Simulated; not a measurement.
Coupled-cluster diagnostics for AlCl2(OMe) (CH₃AlCl₂O).

Geometry of the singlet (r2SCAN-D4/def2-SVP):

```xyz
8

Al    0.110   -0.181   -1.523
Cl   -1.376    1.136   -2.176
Cl    1.229   -1.266   -2.903
O     0.428   -0.388    0.111
C    -0.011    0.081    1.356
H     0.828    0.541    1.905
H    -0.392   -0.757    1.965
H    -0.817    0.834    1.265
```

Correlated methods freeze 17 core orbitals.

Problem. Estimate the CCSD(T) correlation energy, the shares of MP2 and (T), T1 and the reference's ⟨S²⟩ for: charge 0, singlet, own geometry in def2-TZVPP; and the rough time on 4 threads of Arm Neoverse V2 on a shared host.

Solution. 
| state | basis | correlation (eV) | MP2 share (%) | (T) share (%) | T1 | ⟨S²⟩ (pure) | wall time |
| --- | --- | --- | --- | --- | --- | --- | --- |
| charge 0, singlet, own geometry | def2-TZVPP | -25.441 | 91.2 | 3.8 | 0.010 | 0.00 (0.00) | 3.4 min |
Customary marks for T1 are 0.02 (closed shells), 0.045 (open shells) and about 0.05 (3d metals). T1 stays under 0.02 throughout.
